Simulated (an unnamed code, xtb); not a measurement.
Gas-phase reaction 4 R1 + R2 → 4 P1 + P2, each structure at its B3LYP-D3(BJ)/def2-SVP stationary point, reached from a drawn start (curvature not checked).
P1, CH4 (SMILES C) (charge 0, multiplicity 1, Z-matrix in Å and degrees):
```
C
H 1 1.0993
H 1 1.0993 2 109.47
H 1 1.0993 2 109.47 3 -120.00
H 1 1.0993 2 109.47 3 120.00
```
R1, H2 (SMILES [H][H]) (charge 0, multiplicity 1, Z-matrix in Å and degrees):
```
H
H 1 0.7609
```
P2, SiH4 (SMILES [SiH4]) (charge 0, multiplicity 1):
```xyz
5

Si     0.00000     0.00000     0.00000
H      0.86055     0.86055     0.86055
H     -0.86055    -0.86055     0.86055
H     -0.86055     0.86055    -0.86055
H      0.86055    -0.86055    -0.86055
```
R2, C4H12Si (SMILES C[Si](C)(C)C) (charge 0, multiplicity 1, Z-matrix in Å and degrees):
```
Si
C 1 1.8893
H 2 1.1026 1 111.17
H 2 1.1026 3 107.72 1 -122.03
H 2 1.1026 3 107.72 4 -115.94
C 1 1.8893 2 109.47 3 -60.00
H 6 1.1026 1 111.17 2 60.00
H 6 1.1026 7 107.72 1 122.03
H 6 1.1026 7 107.72 8 115.94
C 1 1.8893 2 109.47 3 60.00
H 10 1.1026 1 111.17 2 -60.00
H 10 1.1026 11 107.72 1 -122.03
H 10 1.1026 11 107.72 12 -115.94
C 1 1.8893 2 109.47 3 -180.00
H 14 1.1026 1 111.17 2 60.00
H 14 1.1026 15 107.72 1 122.03
H 14 1.1026 15 107.72 16 115.94
```

P less R. No zero-point or thermal terms.

Correlated levels freeze the cores. CBS(a, b) extrapolates the correlation energy as X⁻³ and adds the Hartree–Fock energy of set b.

Run with the unnamed code (Gaussian basis) for Hartree–Fock, density functionals and correlated methods; xtb for the GFN methods. Each number belongs to the level named beside it.

The comparison value is -102.5 kJ/mol (MP2/CBS(cc-pV(T+d)Z, cc-pV(Q+d)Z) + ΔCCSD(T)/cc-pV(T+d)Z). It is a level with limits of its own, not the exact answer.

Question: Order these levels by how close they come to the comparison value for the reaction energy, closest first: GFN1-xTB, GFN2-xTB, PBE/def2-TZVPP, HF/cc-pV(T+d)Z, BLYP/def2-TZVPP. Give each level's value less the comparison value.

Answer: PBE/def2-TZVPP (-16.1 kJ/mol), BLYP/def2-TZVPP (-47.9 kJ/mol), HF/cc-pV(T+d)Z (-93.7 kJ/mol), GFN2-xTB (-281.0 kJ/mol), GFN1-xTB (-359.4 kJ/mol)

The unnamed code is an electronic-structure program.
